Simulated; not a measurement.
Spin states of [BH3]+, started from a rough parent molecule geometry. Each multiplicity (2, 4) was relaxed separately from this start (or a copy with other small noise):

```xyz
4

B      0.0213    -0.0356    -0.0186
H     -1.1222    -0.0820    -0.2655
H      0.4410    -0.5325     0.9170
H      0.6600     0.6502    -0.6329
```

Charge 1. Energies are electronic, without zero-point terms. Only these multiplicities were tried. The multiplicity alone is fixed; the spatial state is the one that the search reached.

### Question
What spin state does PBE0/def2-TZVP (unrestricted) prefer here?

### Answer
Doublet < quartet. The doublet lies lowest; the quartet follows 90.9 kcal/mol above it.

```csv
state,ΔE (kcal/mol),<S²>,point group,bonding,Hessian
doublet,0.0,0.75,C2v,"same bonds, planar with angles of 68°, 146° and 146°",minimum
quartet,90.9,3.75,C3v,"same bonds, pyramidal, angles summing to 235°",minimum
```

- doublet: distances B1–H2 1.276 Å, B1–H3 1.174 Å, B1–H4 1.276 Å; angles at B1 68, 146, 146°.
- quartet: distances B1–H2 1.350 Å, B1–H3 1.350 Å, B1–H4 1.350 Å; angles at B1 78, 78, 78°.
